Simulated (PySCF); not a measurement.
Isomers of C6H15PSSi.

All values: PBE0/pcSseg-1 (PySCF) at GFN2-xTB geometries, gas phase, one conformer each.

Problem. Rank by the highest Hirshfeld charge on any atom, lowest value first.
A. `[CH3:1][SiH:2]([CH3:3])[P:4]1[CH2:5][CH2:6][S:7][CH2:8][CH2:9]1` with C1–Si2–P4–C5 170°, Si2–P4–C5–C6 -165°, P4–C5–C6–S7 72°, C5–C6–S7–C8 -62°, C6–S7–C8–C9 62°
B. `[CH3:1][CH2:2][C@H:3]1[CH2:4][P@@:5](=[S:6])([CH2:7][SiH3:8])[CH2:9]1` with C1–C2–C3–C4 70°, C4–P5–C7–Si8 159°
C. `[CH3:1][CH2:2][P:3]1(=[S:4])[CH2:5][CH2:6][SiH2:7][CH2:8][CH2:9]1` with C1–C2–P3–S4 -55°, C2–P3–C5–C6 176°, P3–C5–C6–Si7 -63°, C5–C6–Si7–C8 52°, C6–Si7–C8–C9 -52°
D. `[CH3:1][S:2][CH2:3][P:4]([CH2:5][SiH3:6])[CH:7]1[CH2:8][CH2:9]1` with C1–S2–C3–P4 170°, S2–C3–P4–C5 68°, C3–P4–C5–Si6 171°, C3–P4–C7–C8 157°
E. `[CH3:1][Si:2]1([CH3:3])[CH2:4][CH2:5][PH:6](=[S:7])[CH2:8][CH2:9]1` with C1–Si2–C4–C5 -69°, Si2–C4–C5–P6 -58°, C4–C5–P6–S7 -171°, C5–P6–C8–C9 -60°

Solution. D (+0.307 e), A (+0.321 e), B (+0.340 e), C (+0.354 e), E (+0.407 e).

Problem. Rank by dipole moment, lowest first.
A. `[CH3:1][CH2:2][P:3]1(=[S:4])[CH2:5][CH2:6][SiH2:7][CH2:8][CH2:9]1` with C1–C2–P3–S4 -55°, C2–P3–C5–C6 176°, P3–C5–C6–Si7 -63°, C5–C6–Si7–C8 52°, C6–Si7–C8–C9 -52°
B. `[CH3:1][CH2:2][C@H:3]1[CH2:4][P@@:5](=[S:6])([CH2:7][SiH3:8])[CH2:9]1` with C1–C2–C3–C4 70°, C4–P5–C7–Si8 159°
C. `[CH3:1][Si:2]1([CH3:3])[CH2:4][CH2:5][PH:6](=[S:7])[CH2:8][CH2:9]1` with C1–Si2–C4–C5 -69°, Si2–C4–C5–P6 -58°, C4–C5–P6–S7 -171°, C5–P6–C8–C9 -60°
D. `[CH3:1][S:2][CH2:3][P:4]([CH2:5][SiH3:6])[CH:7]1[CH2:8][CH2:9]1` with C1–S2–C3–P4 170°, S2–C3–P4–C5 68°, C3–P4–C5–Si6 171°, C3–P4–C7–C8 157°
E. `[CH3:1][SiH:2]([CH3:3])[P:4]1[CH2:5][CH2:6][S:7][CH2:8][CH2:9]1` with C1–Si2–P4–C5 170°, Si2–P4–C5–C6 -165°, P4–C5–C6–S7 72°, C5–C6–S7–C8 -62°, C6–S7–C8–C9 62°

Solution. E (1.61 D), D (2.64 D), A (4.11 D), B (4.66 D), C (5.57 D).

All values together:

| SMILES | μ (D) | HOMO (eV) | LUMO (eV) | lowest IAO charge (e) | highest IAO charge (e) | lowest Hirshfeld charge (e) | highest Hirshfeld charge (e) |
| --- | --- | --- | --- | --- | --- | --- | --- |
| C[Si]1(C)CC[PH](=S)CC1 | 5.57 | -6.30 | 0.52 | -0.720 (C) | +1.056 (Si) | -0.354 (S) | +0.407 (Si) |
| CCP1(=S)CC[SiH2]CC1 | 4.11 | -6.40 | 0.71 | -0.636 (S) | +1.068 (P) | -0.307 (S) | +0.354 (P) |
| C[SiH](C)P1CCSCC1 | 1.61 | -6.35 | 0.53 | -0.712 (C) | +0.738 (Si) | -0.215 (C) | +0.321 (Si) |
| CSCP(C[SiH3])C1CC1 | 2.64 | -6.34 | 0.57 | -0.724 (C) | +0.601 (Si) | -0.207 (C) | +0.307 (Si) |
| CC[C@H]1C[P@@](=S)(C[SiH3])C1 | 4.66 | -6.42 | 0.47 | -0.769 (C) | +1.066 (P) | -0.324 (S) | +0.340 (P) |

Conformers: `[CH3:1][Si:2]1([CH3:3])[CH2:4][CH2:5][PH:6](=[S:7])[CH2:8][CH2:9]1` with C1–Si2–C4–C5 -69°, Si2–C4–C5–P6 -58°, C4–C5–P6–S7 -171°, C5–P6–C8–C9 -60°; `[CH3:1][CH2:2][P:3]1(=[S:4])[CH2:5][CH2:6][SiH2:7][CH2:8][CH2:9]1` with C1–C2–P3–S4 -55°, C2–P3–C5–C6 176°, P3–C5–C6–Si7 -63°, C5–C6–Si7–C8 52°, C6–Si7–C8–C9 -52°; `[CH3:1][SiH:2]([CH3:3])[P:4]1[CH2:5][CH2:6][S:7][CH2:8][CH2:9]1` with C1–Si2–P4–C5 170°, Si2–P4–C5–C6 -165°, P4–C5–C6–S7 72°, C5–C6–S7–C8 -62°, C6–S7–C8–C9 62°; `[CH3:1][S:2][CH2:3][P:4]([CH2:5][SiH3:6])[CH:7]1[CH2:8][CH2:9]1` with C1–S2–C3–P4 170°, S2–C3–P4–C5 68°, C3–P4–C5–Si6 171°, C3–P4–C7–C8 157°; `[CH3:1][CH2:2][C@H:3]1[CH2:4][P@@:5](=[S:6])([CH2:7][SiH3:8])[CH2:9]1` with C1–C2–C3–C4 70°, C4–P5–C7–Si8 159°.

Cost: 5 timed runs behind this (PBE0/pcSseg-1 NMR shielding; inputs of 24 atoms) took 49 s to 3 min of wall time each (median 77 s), on one thread of Arm Neoverse V2 (where recorded). Some hosts were shared, so the times are rough.
